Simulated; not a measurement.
The numbers below are computed, except where a source is named.
Ionisation of the bohrium ion Bh4+, [Rn] 5f14 6d3, to Bh5+, [Rn] 5f14 6d2, under several functionals. Non-relativistic Kohn-Sham, spin-polarised, spherical densities, point nucleus; open shells are filled with parallel spins first (spin-orbit coupling, left out, can overturn this in heavy ions); a radial shooting solver on a logarithmic mesh with Libxc functionals.

functional,E(Bh4+) (hartree),Exc (hartree),IE (eV),-e(HOMO) (eV),<r> HOMO (bohr),IE error (eV)
BLYP,-36737.2437,-557.8996,50.719,44.664,1.781,+1.719
Tao-Mo meta-GGA,-36733.3723,-554.0159,50.893,44.880,1.767,+1.893
revPBE,-36736.5870,-557.2602,50.895,44.875,1.773,+1.895
OLYP,-36749.3079,-570.2828,51.065,45.012,1.764,+2.065
"LDA (Slater exchange, Perdew-Wang correlation)",-36724.1681,-544.7502,51.150,45.100,1.776,+2.150
HCTH/407,-36758.2787,-579.4852,51.413,45.382,1.752,+2.413
SCAN,-36737.9890,-558.7175,51.071,45.139,1.767,+2.071
"LDA (Slater exchange, VWN5 correlation)",-36724.2125,-544.7949,51.161,45.111,1.776,+2.161
exchange-only PBE,-36729.3460,-549.9527,49.855,43.869,1.792,+0.855
B86b exchange with PBE correlation,-36737.8833,-558.5616,50.968,44.944,1.775,+1.968

NIST Atomic Spectra Database: 49.0 eV (semi-empirical). Closest: exchange-only PBE. The Delta-SCF values span 1.56 eV, the total energies 34.11 hartree. The highest occupied level is 6d. Relativity is left out here, which matters for elements this heavy. Open shells are spherical and high-spin; term and fine-structure splittings are not resolved.

Cost: 20 timed runs behind this took 0.37 to 0.62 s of wall time each (median 0.4 s), on one thread of Intel Xeon Platinum 8259CL. The hosts were shared, so the times are rough.
